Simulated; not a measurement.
The numbers below are computed, except where a source is named.
Am LXXVII, 19 electrons, occupied as [Ar] 3d1. Level of theory: scalar-relativistic Kohn-Sham, SCAN, spin-polarised, spherical densities, finite nucleus; open shells are filled with parallel spins first (spin-orbit coupling, left out, can overturn this in heavy ions); meta-GGA in the generalised Kohn-Sham scheme; Fermi nuclear charge, rms radius 5.9048 fm (a radial shooting solver on a logarithmic mesh with Libxc functionals).

Unscreened Slater integrals over Kohn-Sham orbitals (hartree). They are taken over the spin-up orbitals.

integral,value
"F0(3d,3d)",7.4065
"F2(3d,3d)",3.8406
"F4(3d,3d)",2.4878
"F0(3d,3p)",6.8883
"F2(3d,3p)",3.2999
"G1(3d,3p)",3.4886
"G3(3d,3p)",2.3495
"F0(3d,3s)",6.9608
"G2(3d,3s)",2.8742
"F0(3d,2p)",9.3456
"F2(3d,2p)",2.8632
"G1(3d,2p)",2.7241
"G3(3d,2p)",1.5682
"F0(3p,3p)",6.6009
"F2(3p,3p)",3.2786
"F0(3p,3s)",6.6455
"G1(3p,3s)",4.3237
"F0(3p,2p)",8.7568
"F2(3p,2p)",2.2627
"G0(3p,2p)",0.92159
"G2(3p,2p)",1.0180
"F0(3s,3s)",6.7073
"F0(3s,2p)",8.7438
"G1(3s,2p)",0.93552
"F0(2p,2p)",17.938
"F2(2p,2p)",8.4157

Derived for the open shells (J is the average intra-shell exchange parameter used in DFT+U). 3d: Racah B = F2/49 - 5 F4/441 = 0.05017 hartree, C = 35 F4/441 = 0.1974 hartree, C/B = 3.94, F4/F2 = 0.648, J = (F2 + F4)/14 = 0.4520 hartree.

The run behind this needed 0.12 s (wall time) on one thread (processor not recorded).
